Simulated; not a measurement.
Spin states of [SnCl3]+ ([Cl][Sn+]([Cl])[Cl]). Each multiplicity (1, 3) was relaxed separately from this start (or a copy with other small noise):

```xyz
4

Sn    -0.0055    -0.0179     0.0132
Cl     2.2272    -0.2626    -0.4356
Cl    -0.9656    -0.9804     1.8166
Cl    -1.2562     1.2609    -1.3942
```

Charge 1. Energies are electronic, without zero-point terms. Only these multiplicities were tried. The multiplicity alone is fixed; the spatial state is the one that the search reached.

Q: Which multiplicity is lowest with PBE0/def2-TZVP with def2 ECPs (unrestricted), and by how much?

A: Singlet < triplet. The singlet lies lowest; the triplet follows 47.5 kcal/mol above it.

```json
[
 {"state": "singlet", "ΔE (kcal/mol)": "0.0", "<S²>": "0.00", "point group": "D3h", "bonding": "same bonds, trigonal planar", "Hessian": "minimum"},
 {"state": "triplet", "ΔE (kcal/mol)": "47.5", "<S²>": "2.01", "point group": "Cs", "bonding": "same bonds, pyramidal, angles summing to 295°, with a short Cl···Cl contact of 2.70 Å", "Hessian": "minimum"}
]
```

- singlet: distances Sn1–Cl2 2.228 Å, Sn1–Cl3 2.228 Å, Sn1–Cl4 2.228 Å; angles at Sn1 120, 120, 120°.
- triplet: distances Sn1–Cl2 2.420 Å, Sn1–Cl3 2.280 Å, Sn1–Cl4 2.420 Å; angles at Sn1 68, 114, 114°.

Spin–orbit coupling is left out, which matters for heavy atoms.
